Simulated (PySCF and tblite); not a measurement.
Conformers and averaged properties: C4H2BrNO3, numbered as in [O:1]=[C:2]([OH:3])[c:4]1[cH:5][n:6][o:7][c:8]1[Br:9]

Conformers came from 90 starts (ETKDG, MMFF94s, GFN2-xTB); geometries are GFN2-xTB. Energies: PBE0-D3(BJ)/pcSseg-1, with GFN2-xTB thermal terms (modes under about 100 cm⁻¹ blended into free rotors). Symmetry numbers and mirror images are counted. Conformers within 2.5 kcal/mol (GFN2-xTB free energy) were kept, 4 at most. GIAO shieldings: PBE0/pcSseg-1. Shifts are against TMS (¹H), TMS (¹³C), NH3 (¹⁵N) at the same level. (PySCF 2.14, tblite 0.8.)

Torsions listed: O1–C2–O3–H3, O3–C2–C4–C5.

| conformer | shape | symmetry | E(GFN2) kcal/mol | E(DFT) kcal/mol | G(298.15 K) kcal/mol | weight % | dipole D |
| --- | --- | --- | --- | --- | --- | --- | --- |
| 1 | 0°, 0° | Cs | 0.30 | 0.00 | 0.00 | 64.5 | 2.24 |
| 2 | 0°, 180° | Cs | 0.00 | 0.38 | 0.35 | 35.5 | 2.65 |

Weights (%) against temperature:

```json
{"T (K)": "250", "1": "67.3", "2": "32.7", "S(mix) cal/mol/K": "1.25"}
{"T (K)": "298.15", "1": "64.5", "2": "35.5", "S(mix) cal/mol/K": "1.29"}
{"T (K)": "350", "1": "62.3", "2": "37.7", "S(mix) cal/mol/K": "1.32"}
```

Averaged shifts at 298.15 K. ¹H: 8.72 (H5, 1H) ppm. ¹³C: 176.6 (C8), 164.3 (C2), 155.9 (C5), 118.3 (C4) ppm. ¹⁵N: 428.6 (N6) ppm.

Coordinates of conformer 1 (Å):

```xyz
11

O     2.090    0.796   -0.459
C     1.348   -0.029    0.005
O     1.767   -1.139    0.622
C    -0.115    0.057   -0.034
C    -1.101   -0.835    0.468
N    -2.297   -0.389    0.227
O    -2.172    0.791   -0.428
C    -0.881    1.063   -0.587
Br   -0.421    2.622   -1.454
H     2.736   -1.171    0.632
H    -0.949   -1.762    0.981
```

The minima are those of GFN2-xTB; planar forms about aryl–S or allylic bonds may be saddles in DFT. Spin–orbit effects of the heavy atoms on shieldings are missing. H on N, O and S are left out: they exchange, and hydrogen bonds move them by several ppm. At a carbon that bears Br the missing effect is some 10 ppm, beside I tens of ppm. Unscaled ¹⁵N shifts at such levels can be off by tens of ppm; differences between conformers or isomers are more reliable. Shifts are unscaled: against experiment ¹³C can be off by 15 ppm or more and ¹H by 0.8 ppm.

Search and properties took 52 s on 1 thread of Arm Neoverse V1, shared host (rough), launched as `OMP_NUM_THREADS=1 python ens_run.py task.json out`.


¹⁵N shifts are against a computed isolated NH3 molecule, about 20 ppm from the liquid.

Conformer gaps in pcSseg-1 on xTB geometries can be 2 kcal/mol off for S=O, P=O and other polar bonds.